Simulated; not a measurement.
Consider the germylene formation by 1,1-elimination: `B[CH]([GeH3])C=N` → `[GeH2]` + `BCC=N`.

Gas-phase electronic energies from the program, PBE0-D4/def2-TZVP geometries. CCSD(T)/CBS is the MP2 limit (def2-TZVPP, def2-QZVPP) plus CCSD(T) − MP2 in def2-TZVPP, frozen cores. Functionals use def2-TZVPP. B3LYP here is the variant with VWN-RPA as its local correlation; programs differ in this. For Ge outer-core shells are correlated without core-valence functions, which leaves a few kJ/mol of doubt a bond. Scalar relativity is left out up to krypton. One conformer a species, not always the lowest.

Problem. Is it downhill or uphill in electronic energy at CCSD(T)/CBS, and by how much? (Best estimate.)

Solution. The program gave: Uphill: ΔE = +44.1 kcal/mol.

Problem. What do these levels give: B3LYP-D4, ωB97M-V, r2SCAN, HF/def2-QZVPP, MP2/def2-QZVPP, MP2/CBS(def2)? (An estimate is asked.)

Solution. The calculation gave: B3LYP-D4 38.6, ωB97M-V 40.8, r2SCAN 46.1, HF/def2-QZVPP 30.4, MP2/def2-QZVPP 49.5, MP2/CBS(def2) 49.2 kcal/mol.

Largest T1 diagnostic among the species: 0.013.

In def2-TZVPP, CCSD(T) changes the Hartree–Fock value by +14.4 kcal/mol (the triples alone add +2.4 kcal/mol) and MP2 changes it by +19.4 kcal/mol. The D4 term adds +4.2 kcal/mol with B3LYP and +2.3 kcal/mol with PBE0; it sums over pairs of atoms, weighted by their polarisabilities, and B3LYP, whose exchange is more repulsive, gets the larger term.

Wall times of runs on species here (3 to 13 atoms): PBE0-D4/def2-TZVPP single point (3 runs), 0.55 to 6.5 s each on 2 threads, plus one NVIDIA H100 GPU for one of the runs; PBE0-D4/def2-TZVP vibrational analysis (2 runs), 3 s to 2.1 min each on 2 threads. They ran on AMD EPYC 7R13 or Arm Neoverse V1 (where recorded). Some hosts and some GPUs were shared with other jobs. The program was a development build.
